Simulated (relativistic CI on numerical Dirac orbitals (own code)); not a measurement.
# Ds¹⁹⁺: q coefficients and field-shift factors

Computed by Dirac-Coulomb-Breit CI, KLI orbitals optimised for each configuration, derivatives by finite differences, unscaled Slater integrals, QED left out (own radial code, finite nucleus).

Configurations in the expansion (outside the closed core [Xe] 4f14 5d10 6p6): 5f5 6s2, 5f4 6s2 7s, 5f3 6s2 7s2, 5f4 6s 7s2, 5f5 7s2. Levels of other configurations are missing.

With x = (α/α₀)² − 1 an excitation energy changes as ω = ω₀ + qx; K = 2q/ω₀ is the relative enhancement. Terms are leading LS components, so labels can repeat. The field-shift factor is F = δν/δ⟨r²⟩ for the transition from the lowest level.

Lowest level 5f5 6s2 4G°_5/2.

| Level | ω₀ (cm⁻¹) | q (cm⁻¹) | F (GHz/fm²) |
| --- | --- | --- | --- |
| 5f5 6s2 6H°_7/2 | 37227.0 | 45300 | 24.5 |
| 5f5 6s2 6H°_5/2 | 42956.4 | 42640 | 24.4 |
| 5f5 6s2 6F°_3/2 | 45908.3 | 43230 | 25.1 |
| 5f5 6s2 6F°_1/2 | 51450.2 | 47070 | 27.6 |
| 5f5 6s2 6H°_9/2 | 55991.2 | 53220 | 30.8 |
| 5f5 6s2 2L°_15/2 | 59045.8 | 40670 | 26.4 |
| 5f5 6s2 4I°_11/2 | 63101.5 | 48920 | 30.3 |
| 5f5 6s2 6F°_7/2 | 66155.6 | 57140 | 34.1 |
| 5f5 6s2 4I°_13/2 | 66375.6 | 46980 | 30.1 |
| 5f5 6s2 6F°_9/2 | 76535.5 | 55790 | 35.3 |
| 5f5 6s2 6F°_5/2 | 84024.9 | 56950 | 37 |
| 5f5 6s2 4G°_11/2 | 87477.9 | 59420 | 38.6 |
| 5f5 6s2 4I°_9/2 | 93015.5 | 78760 | 47.4 |

At this charge energies of transitions that change n are usually good to better than 1 %, and those within a shell (Δn = 0) to a few per cent. Terms inside the open d or f shell come out 10 to 20 % too wide with unscaled integrals.

Task: Which transition from the lowest level has the largest |K|?

Result: 5f5 6s2 6H°_7/2 at 37227.0 cm⁻¹, K = 2.43.
